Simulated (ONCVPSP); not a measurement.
**thorium ONCV: all-electron and pseudo phase curves**

ONCVPSP 4.0.1 input, shortened (lines: element, Z, core and valence counts, functional; n l f; lmax; l rc ep ncon nbas qcut; lloc lpopt rc5 dvloc0; l nproj debl; icmod fcfact rcfact), PBE, scalar-relativistic:

```
  Th 90.00   13    4        4      upf
    1    0    2.00
    2    0    2.00
    2    1    6.00
    3    0    2.00
    3    1    6.00
    3    2   10.00
    4    0    2.00
    4    1    6.00
    4    2   10.00
    4    3   14.00
    5    0    2.00
    5    1    6.00
    5    2   10.00
    6    0    2.00
    6    1    6.00
    6    2    2.00
    7    0    1.00
    3
    0    2.90    0.00    4    7    4.00
    1    2.90    0.00    5    8    4.40
    2    3.70    0.00    3    8    3.30
    3    3.80    0.36    4    7    2.80
    4    3    2.15    0.00
    0    2    2.40
    1    2    0.60
    2    2    1.20
    3    2    2.20
    3    4.50    1.60
```

In the p channel the program set the typed energies aside and used -1.078, 0.250 Ha. In the f channel the program set the typed energies aside and used -0.360, 1.840 Ha.

The phase is arctan(r·R′/R) of the radial function R(r), unwrapped; energies in Ha, scanned from -3 to 5 Ha. A pole is an energy at which the radial function vanishes at the test radius. The pseudo phase is shifted by a multiple of π to meet the all-electron one at the reference energy, and phase errors are pseudo minus all-electron; the curves can meet again beyond the range given. Levels narrower than the energy grid can be missing from the lists of poles.

**Question.** For each channel, where are the poles, and over which energies does the pseudopotential scatter like the atom?

**Answer.**

```
channel  radius (bohr)  reference energy (Ha)  poles, all-electron      poles, pseudo  unbroken range about the reference energy with phases within 0.05 rad  phase error 1 Ha above the reference energy (rad)
      s           2.94                  -0.35          -1.86, 1.28  -1.86, 1.22, 2.88                                                              below 1.8                                             -0.003
      p           2.94                  -1.08          -0.91, 2.21  -0.91, 2.17, 4.91                                                              below 3.2                                             -0.000
      d           3.75                  -0.32    -0.13, 1.66, 4.45        -0.13, 1.68                                                              below 2.3                                             +0.001
      f           3.85                  -0.36    -0.34, 0.89, 2.83  -0.33, 2.19, 3.95                                                           -0.4 to -0.3                                             +2.753
```

Phases in the s channel:

| E (Ha) | all-electron | pseudo |
| --- | --- | --- |
| -2.98 | 1.366 | 1.366 |
| -2.76 | 1.348 | 1.348 |
| -2.54 | 1.322 | 1.322 |
| -2.32 | 1.274 | 1.274 |
| -2.10 | 1.111 | 1.111 |
| -1.88 | -1.512 | -1.512 |
| -1.66 | -1.753 | -1.753 |
| -1.44 | -1.830 | -1.830 |
| -1.22 | -1.901 | -1.902 |
| -1.00 | -1.997 | -1.998 |
| -0.78 | -2.160 | -2.160 |
| -0.56 | -2.501 | -2.501 |
| -0.34 | -3.242 | -3.242 |
| -0.12 | -3.977 | -3.977 |
| 0.10 | -4.311 | -4.312 |
| 0.32 | -4.469 | -4.471 |
| 0.54 | -4.560 | -4.562 |
| 0.76 | -4.620 | -4.623 |
| 0.98 | -4.665 | -4.670 |
| 1.20 | -4.701 | -4.710 |
| 1.42 | -4.733 | -4.748 |
| 1.64 | -4.764 | -4.792 |
| 1.86 | -4.798 | -4.857 |
| 2.08 | -4.836 | -5.014 |
| 2.30 | -4.888 | -6.519 |
| 2.52 | -4.965 | -7.667 |
| 2.74 | -5.108 | -7.808 |
| 2.96 | -5.470 | -7.875 |
| 3.18 | -6.507 | -7.931 |
| 3.40 | -7.274 | -7.994 |
| 3.62 | -7.522 | -8.089 |
| 3.84 | -7.631 | -8.291 |
| 4.06 | -7.693 | -9.013 |
| 4.28 | -7.733 | -10.278 |
| 4.50 | -7.762 | -10.645 |
| 4.72 | -7.785 | -10.774 |
| 4.94 | -7.803 | -10.840 |

The ONCVPSP run behind this took 4.9 s of wall time on one thread (processor not recorded).
